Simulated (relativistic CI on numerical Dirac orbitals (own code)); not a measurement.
Am⁹⁰⁺: what numerical and physical settings do to a radial Dirac CI calculation

Reference input:

```
atom Am  Z=95  charge=90  electrons=5
nucleus A=243  rms_radius_fm=5.9048
hamiltonian dirac-coulomb  breit=on  qed=on  c_scale=1
orbitals kli  potential=per-configuration
slater_scale 1
correlation none
mixing on
grid step=0.0125 r_max=2
scf mixing=0.4 start=green max_iterations=150 tolerance=2e-08 node_fill=0.05
configurations
  [He] 2s2 2p
  [He] 2s 2p2
  [He] 2p3
end
```

Computed lowest total energy -14214.82649 Ha, first excitation 3500740.2 cm⁻¹, 21 SCF steps. Runs with settings changed; * marks those that are bad on purpose:

```csv
Changed,Outcome,Lowest level,ΔE (Ha),First excitation (cm⁻¹),SCF steps,Message
node fill of the KLI weights 0.2,converged,2s²2p ²P°1/2,-0.0144,3501299.4,21,
iteration limit 30,converged,2s²2p ²P°1/2,0,3500740.2,21,
iteration limit 20,converged,2s²2p ²P°1/2,0,3500740.2,21,
"Slater scale 1.2, iteration limit 30, SCF tolerance 1e-05",converged,2s²2p ²P°1/2,-0.026,3531464.2,16,
charge 92 *,refused,,,,0,"configuration [He] 2s2 2p has 5 electrons, the ion has 3"
SCF mixing 1.8 *,converged,2s²2p ²P°1/2,-4.44e-09,3500740.2,18,
```
